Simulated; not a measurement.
The numbers below are computed, except where a source is named.
Problem. Code: a radial shooting solver on a logarithmic mesh with Libxc functionals. Model: scalar-relativistic Kohn-Sham, LB94 model potential, spin-unpolarised, spherical densities, finite nucleus; Fermi nuclear charge, rms radius of each element as measured or else 0.836 A^(1/3) + 0.57 fm. Response by self-consistent Sternheimer equations with the Hartree and adiabatic LDA kernel, the relativistic mass of each level held fixed and spin-orbit coupling left out. For heavy and open-shell atoms this level of theory can miss by tens of per cent. Estimate the static dipole polarisabilities of Fr+ ([Rn]) and Rn ([Rn]) and the C6 coefficients of the three pairs.

Solution. alpha = 19.90 and 32.80 bohr^3; C6 = 203.5 (Fr+-Fr+), 281.4 (Fr+-Rn), 396.7 (Rn-Rn) hartree bohr^6.

Run times: of two timed runs behind this, the shorter took 0.76 s of wall time and the longer 0.92 s, on one thread (processor not recorded).
